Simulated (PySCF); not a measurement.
Screening by computed properties: pick the candidate that meets the target.

All species are isolated and taken at one optimised geometry, non-relativistic unless stated; the electronic structure was computed with PySCF and density fitting.

The conformers computed, where there is a choice (atom-mapped SMILES and torsion angles):
- `[CH3:1][NH:2][CH2:3][C@@H:4]([SiH3:5])[Si@H:6]([CH3:7])[F:8]`: C1–N2–C3–C4 85°, N2–C3–C4–Si5 35°, C3–C4–Si6–C7 53°
- `[O:1]=[C:2]([OH:3])[C:4]#[C:5][SiH2:6][CH2:7][N:8]([SiH3:9])[SiH3:10]`: C5–Si6–C7–N8 -174°, Si6–C7–N8–Si9 -83°, H–O3–C2–O1 0°
- `[O:1]=[C:2]([OH:3])[C:4]#[C:5][CH2:6][SiH2:7][N:8]([SiH3:9])[SiH3:10]`: C5–C6–Si7–N8 180°, C6–Si7–N8–Si9 -24°, H–O3–C2–O1 0°
- `[CH3:1][CH2:2][CH2:3][C@:4]1([F:5])[SiH2:6][Si@H:7]([F:8])[SiH2:9]1`: C1–C2–C3–C4 178°, C2–C3–C4–F5 62°

(1) Wanted: HOMO–LUMO gap between 5.5 eV and 7 eV (PBE0/pcSseg-1) and dipole moment above 2.4 D (PBE0/pcSseg-1), at GFN2-xTB geometries. Which candidate meets both?
A. `O=C(O)C#CC[SiH2]N([SiH3])[SiH3]`
B. `O=C(O)C#C[SiH2]CN([SiH3])[SiH3]`
C. `[Si@@H](C)(F)[C@H]([SiH3])CNC`
D. `[C@]1([SiH2][Si@H]([SiH2]1)F)(CCC)F`

## Answers

(1) A. Computed values:
| species | HOMO–LUMO gap | dipole moment |
| --- | --- | --- |
| O=C(O)C#C[SiH2]CN([SiH3])[SiH3] | 5.17 eV | 1.78 D |
| [C@]1([SiH2][Si@H]([SiH2]1)F)(CCC)F | 5.74 eV | 1.06 D |
| O=C(O)C#CC[SiH2]N([SiH3])[SiH3] | 6.57 eV | 3.06 D |
| [Si@@H](C)(F)[C@H]([SiH3])CNC | 7.86 eV | 3.60 D |

Run times: 4 timed runs behind this (PBE0/pcSseg-1 NMR shielding; inputs of 21 to 22 atoms) took 60 s to 2.2 min of wall time each, on one thread of Arm Neoverse N1 or Arm Neoverse V1. The hosts were shared with other jobs, which can slow a run.
